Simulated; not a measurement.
`SCOBCl` + `OC(F)(F)F` → `FC(F)(F)OBCl` + `OCS`  (ligand exchange at a B–O bond)

Gas-phase electronic energies from the program, PBE0-D4/def2-TZVP geometries. CCSD(T)/CBS adds triple-zeta CCSD(T) − MP2 to the extrapolated MP2 energy (def2 sets, frozen cores). Each species was taken in one conformer, which may not be the lowest.

```csv
species,CCSD(T)/CBS(def2) energy (Eh)
`SCOBCl`,-998.05231
`OC(F)(F)F`,-413.21409
`FC(F)(F)OBCl`,-897.86562
`OCS`,-513.38917
```

(1) Work out ΔE.

Largest T1 diagnostic among the species: 0.013.

Answers

(1) ΔE = (-897.86562) + (-513.38917) − (-998.05231) − (-413.21409) = 0.01161 Eh = +30.5 kJ/mol.

In def2-TZVPP, CCSD(T) changes the Hartree–Fock value by +3.8 kJ/mol (the triples alone add +1.2 kJ/mol) and MP2 changes it by +5.7 kJ/mol.

Wall times of runs on species here: PBE0-D4/def2-TZVP vibrational analysis (2 runs), 35 to 60 s each. They ran on 2 threads of Intel Xeon Platinum 8488C (where recorded). Some shared hosts; development build.
